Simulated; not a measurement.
The numbers below are computed, except where a source is named.
Bk5+, configuration [Rn] 5f(5/2: 5, 7/2: 0) 6d(3/2: 1, 5/2: 0) (not the ground configuration). Level of theory: Dirac Kohn-Sham, relativistic LDA (MacDonald-Vosko exchange, VWN5 correlation), spin-unpolarised, spherical densities, finite nucleus; Fermi nuclear charge, rms radius 5.82 fm (estimated from 0.836 A^(1/3) + 0.57 fm) (a radial shooting solver on a logarithmic mesh with Libxc functionals).

Normalised radial functions P(r) = r R(r) (large component), r in bohr:

```
   r/bohr * 6s1/2, o 6p3/2 (the largest magnitude, 1.08, reaches the edge; | marks zero, & curves that meet)
0.0006938                             o *
0.0009403                             o *
 0.001264                             o *
 0.001713                             o  *
 0.002303                             o  *
 0.003097                             o   *
 0.004197                             |o  *
 0.005643                             |o  *
 0.007648                             |o *
  0.01028                             | &
  0.01382                             *  o
  0.01874                           * |   o
  0.02519                        *    |    o
  0.03414                       *     |    o
   0.0459                         *   |  o
  0.06171                            o|*
  0.08363                        o    |      *
   0.1124                       o     |      *
   0.1524                           o *
   0.2049                   *         |     o
   0.2755                     *       |        o
   0.3733                             o      *
   0.5019                 o           |              *
   0.6802                   o         | *
   0.9145          *                  |      o
     1.23  *                          |                     o
    1.666           *                 |                     o
     2.24                      *      |            o
    3.036                            *|   o
    4.082                             *o
    5.489                             &
```

6s1/2: eigenvalue -116.33 eV, 5 radial nodes at r = 0.0141, 0.0585, 0.150, 0.329, 0.702 bohr, <r> = 1.27 bohr, 90 % of the charge inside 1.79 bohr. 6p3/2: eigenvalue -78.082 eV, 4 radial nodes at r = 0.0585, 0.163, 0.371, 0.822 bohr, <r> = 1.57 bohr, 90 % of the charge inside 2.22 bohr.

Time and hardware: the run behind this took 0.22 s of wall time on one thread (processor not recorded).
